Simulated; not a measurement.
Frontier orbitals of CH$_{7}$AsSSi (`C[As]([SiH3])S`).

```xyz
11

C    -0.986    1.127    0.760
As   -0.572   -0.787    0.517
Si    1.691   -0.496   -0.106
S    -1.244   -1.022   -1.618
H    -0.629    1.731   -0.073
H    -0.517    1.464    1.687
H    -2.067    1.230    0.848
H     2.259   -1.811   -0.494
H     2.442    0.045    1.060
H     1.805    0.460   -1.240
H    -2.184   -1.940   -1.341
```

The species carries charge 0 and has multiplicity 1. Correlated methods include outer-core shells of As, which these sets cover unevenly. Scalar relativity is left out up to krypton. The structure was optimised at the PBE0-D4/def2-TZVP level. It is one conformer, not always the lowest. Basis def2-TZVPP.

```json
{"functional": "PBE", "HOMO (eV)": "-5.92", "LUMO (eV)": "-1.54", "gap (eV)": "4.38"}
{"functional": "PBE0", "HOMO (eV)": "-7.05", "LUMO (eV)": "-0.67", "gap (eV)": "6.38"}
{"functional": "B3LYP", "HOMO (eV)": "-6.84", "LUMO (eV)": "-0.88", "gap (eV)": "5.96"}
{"functional": "BHLYP", "HOMO (eV)": "-7.97", "LUMO (eV)": "0.29", "gap (eV)": "8.26"}
{"functional": "ωB97M-V", "HOMO (eV)": "-9.09", "LUMO (eV)": "1.22", "gap (eV)": "10.31"}
```

A quarter of exact exchange (PBE0) shifts PBE's HOMO by −1.13 eV and its LUMO by +0.87 eV; full exchange at long range (ωB97M-V) shifts them by −3.17 and +2.76 eV. The gap opens from 4.39 to 10.31 eV, since occupied levels lose self-interaction and empty ones feel all the electrons. A positive LUMO is unbound and depends on the basis.

B3LYP here is the variant with VWN-RPA as its local correlation; programs differ in this.

Wall times of runs on this molecule (11 atoms): PBE0-D4/def2-TZVPP single point, 5.5 s; B97M-V/def2-TZVPP single point, 12 s; wB97M-V/def2-TZVPP single point, 18 s; PBE0-D4/def2-TZVP relaxation, 69 s; PBE0-D4/def2-TZVP vibrational analysis, 5.3 min. They ran on 4 threads of Intel Xeon Platinum 8259CL. The hosts were shared, and the program was a development build.
